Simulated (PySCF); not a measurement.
Ionisation energy of Po by level of theory

Po [Xe] 4f14 5d10 6s2 6p4 (3P) → Po⁺ [Xe] 4f14 5d10 6s2 6p3 (4S), as a difference of total energies. All numbers are calculated (PySCF 2.14, scalar relativity by spin-free X2C-1e, in x2c-TZVPPall). Correlated levels: valence: [Xe] 4f14 5d10 frozen; valence and next inner shell: [Kr] 4d10 4f14 frozen. The calculations carry no spin-orbit coupling.

```
                                method  ionisation energy (eV)
                                   UHF                   7.287
                                   LDA                   8.642
                                   PBE                   8.321
                                  PBE0                   8.309
                                r2SCAN                   8.288
                               wB97M-V                   8.324
                                revPBE                   8.223
                               r2SCANh                   8.296
                                  ROHF                   7.258
                         MP2 (valence)                   7.894
                     SCS-MP2 (valence)                   7.948
    MP2 (valence and next inner shell)                   8.007
SCS-MP2 (valence and next inner shell)                   8.003
```

**Question.** How much does correlation contribute at MP2 (valence and next inner shell)?

**Answer.** 8.007 − (7.287) = 0.720 eV, measured against UHF.

Spin-orbit coupling is strong in these open shells (close to jj coupling). The scalar numbers leave it out and a first-order estimate fails, so it can dominate the gap to the real levels.

Errors of the correlated levels include the incompleteness of this basis and the frozen core.

For comparison: 8.418 eV (measured; NIST Atomic Spectra Database, ionization energies).
